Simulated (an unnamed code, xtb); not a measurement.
Relative energy of two structures of ClH3Si3+

We compare I, the doublet with the links of `Cl[SiH]1[SiH][SiH+]1`, with II, a doublet given by its coordinates. Both are isolated ions in the gas phase, relaxed with PBE0-D3(BJ)/def2-SVP.

I (Å):

```xyz
7

Cl   -0.4846   -1.2006   -2.7004
Si   -0.7167   -0.8217   -0.7256
Si   -2.8060   -0.8921    0.3397
Si   -1.3170   -2.4818    0.8199
H     0.2150    0.2102   -0.1985
H    -4.2558   -0.5409    0.3804
H    -1.1519   -3.8545    1.3815
```

II (Å):

```yaml
atoms:
  - { symbol: Cl, position_ang: [0.9835, -2.7342, -0.8755] }
  - { symbol: Si, position_ang: [-2.5092, -0.2826, -0.1358] }
  - { symbol: Si, position_ang: [-0.7719, -0.3098, 1.3468] }
  - { symbol: Si, position_ang: [-0.6558, -2.2852, 0.1994] }
  - { symbol: H, position_ang: [-2.7204, 0.8601, -1.0648] }
  - { symbol: H, position_ang: [-3.6337, -1.2634, -0.1146] }
  - { symbol: H, position_ang: [-1.5994, -3.4315, 0.3035] }
```

Close contacts (Å): Cl1–Si4 2.01, Si2–Si3 2.28, Si2–Si4 2.75, Si3–Si4 2.29, Si2–H5 1.49, Si2–H6 1.49, Si4–H7 1.49.

Energies in hartree; the thermal terms are from PBE0-D3(BJ)/def2-SVP harmonic frequencies (ideal gas, rigid rotor, one conformer each, 298.15 K, 1 atm) and include the zero-point energy:

```
                               I            II
E, CCSD(T)/def2-SVP  −1327.760150  −1327.770532
  zero-point energy      0.026566      0.027245
       H(298 K) − E      0.034565      0.035125
       G(298 K) − E     −0.005991     −0.005425
```

Work out ΔE, ΔE₀, ΔH and ΔG for I → II in kJ/mol (1 Eh = 2625.50 kJ/mol) and the equilibrium ratio [II]/[I].

1. ΔE = −1327.770532 − (−1327.760150) = −0.010382 Eh = −27.26 kJ/mol.
2. ΔE₀ = ΔE + ΔZPE = −0.010382 + (+0.000679) Eh = −25.48 kJ/mol.
3. ΔH = ΔE + (+0.000560) Eh = −25.79 kJ/mol.
4. ΔG = ΔE + (+0.000566) Eh = −25.77 kJ/mol, so ΔS = (ΔH − ΔG)/T = −0.1 J/(mol K).
5. kT = 0.9442 mEh, so K = [II]/[I] = exp(−ΔG/kT) = exp(+10.40) ≈ 3.3 × 10^4.

Structure II is favoured at this temperature. An error of 4 kJ/mol in ΔG would change K by a factor of 5. Mirror images and further conformers aren't counted.

Other levels gave ΔE = −14.9 (PBE0-D3(BJ)/def2-SVP); −17.1 (HF/def2-SVP); −9.5 (MP2/def2-SVP) kJ/mol. Open shells are spin-unrestricted, with notable spin contamination. The correlated steps freeze 20 core orbitals. Programs: unnamed code.
